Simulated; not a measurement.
Starting geometry of a relaxation: Cl2H5Si3 (charge +1), drawn as [SiH3][Si@H](Cl)[SiH+]Cl.

```xyz
10

Cl     1.6871     1.9454     1.9498
Cl     0.0753    -2.1372     1.5928
Si    -1.6177     0.1889    -0.4533
Si     0.3015    -0.8837    -0.0683
Si     1.9013     0.6160     0.3473
H     -2.6815    -0.7914    -0.7161
H     -1.4571     1.0707    -1.6188
H     -1.9669     0.9932     0.7269
H      0.6666    -1.6839    -1.2465
H      3.0912     0.6821    -0.5138
```
Charge +1, spin multiplicity 1.

Problem. What does the optimisation end at, by PBE0-D3(BJ)/def2-TZVP, restricted as run?

Solution. After 27 energy evaluations the energy has fallen by 0.62 eV and the intended bonds are there. The end point (C1): minimum.

Final geometry:
```xyz
10

Cl     2.4964     1.0947     2.1789
Cl     0.0411    -1.9213     1.8370
Si    -1.7394     0.2305    -0.6084
Si     0.1802    -0.9847     0.0463
Si     1.8756     0.6278     0.3637
H     -2.7771    -0.8017    -0.8270
H     -1.3570     0.9512    -1.8456
H     -2.0503     1.1513     0.5078
H      0.8089    -1.8362    -0.9952
H      2.5212     1.4886    -0.6575
```

Another start of this set ends 0.89 eV lower at this level (Cl[Si@H]1[SiH2][SiH2][Cl+]1; C1). Bonds are judged by distance (1.2 times the sum of covalent radii, 1.32 for bridging hydrogen, 1.5 where pieces are held stiffly; atoms across a flat four-ring of two O, N, S or halogen bridges, and doubly bridged s-block atoms, are not joined).
